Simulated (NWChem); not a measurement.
# BAsH6; SMILES of its parts B.[AsH3]

```xyz
8

B      0.0000     0.0000    -1.7093
H      0.0000     1.1892    -1.9771
H      1.0298    -0.5946    -1.9771
H     -1.0298    -0.5946    -1.9771
As     0.0000     0.0000     0.3415
H      1.1482     0.6580     1.0690
H     -0.0043    -1.3234     1.0690
H     -1.1440     0.6654     1.0690
```
Atoms are numbered in this order, from 1.

Computed with NWChem. Medium grid unless said otherwise, to which SCAN and Minnesota functionals are sensitive. Coordinates come from a PBE0/def2-SVP optimisation. Hybrids' shares of exact exchange are those that their runs print; pure functionals count as 0. The functionals differ in more than this share.

| row | share of exact exchange | orbital gap (eV) |
|---|---|---|
| PBE/def2-SVP | 0.00 | 6.76 |
| MN15-L/def2-SVP | 0.00 | 7.56 |
| B3LYP/def2-SVP | 0.20 | withheld |
| PW6B95/def2-SVP | 0.28 | 9.15 |
| MPW1K/def2-SVP | 0.43 | 10.64 |

Task: Fit a straight line of the last column on the one before it, predict the withheld value, and compare with the run.

Result: 
1. Means of the 4 shown rows: x = 0.177, y = 8.527. Slope Σ(x − x̄)(y − ȳ)/Σ(x − x̄)² = 1.083/0.1373 = 7.887; intercept 7.128.
2. The shown rows scatter about the line by 0.305 (root mean square); the largest residual is +0.43, at MN15-L/def2-SVP.
3. At x = 0.20 (B3LYP/def2-SVP; inside the shown range) the line gives 8.71.
4. The run gives 8.54, -0.17 from the line, 0.6 times the scatter.
